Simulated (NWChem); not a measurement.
Molecule: InH4OF; SMILES of its parts O.[F][InH2]

```xyz
7

In     0.0463     0.4953    -0.0046
H      0.2295     1.0969    -1.6087
H      0.3185     0.9900     1.6306
F     -1.3716    -1.0204     0.0017
O      1.0205    -1.6698    -0.0708
H      0.0189    -1.8547    -0.0497
H      1.3435    -1.9613     0.8035
```
Atoms are numbered in this order, from 1.

Program: NWChem. Structure relaxed at the PBE-D3(BJ)/def2-SVP level. def2 effective core potentials on In; no spin-orbit coupling. Hybrids' shares of exact exchange are those that their runs print; pure functionals count as 0. The functionals differ in more than this share.

```csv
row,share of exact exchange,highest occupied level (eV)
PBE/def2-TZVP,0.00,-7.22
N12/def2-TZVP,0.00,-7.14
B3LYP/def2-TZVP,0.20,withheld
MPW1K/def2-TZVP,0.43,-9.55
BHandHLYP/def2-TZVP,0.50,-9.81
```

### Question
Fit a straight line of the last column on the one before it, predict the withheld value, and compare with the run.

### Answer

1. Means of the 4 shown rows: x = 0.232, y = -8.430. Slope Σ(x − x̄)(y − ȳ)/Σ(x − x̄)² = -1.172/0.2187 = -5.358; intercept -7.184.
2. The shown rows scatter about the line by 0.050 (root mean square); the largest residual is -0.06, at MPW1K/def2-TZVP.
3. At x = 0.20 (B3LYP/def2-TZVP; inside the shown range) the line gives -8.26.
4. The run gives -8.40, -0.14 from the line, 2.8 times the scatter.
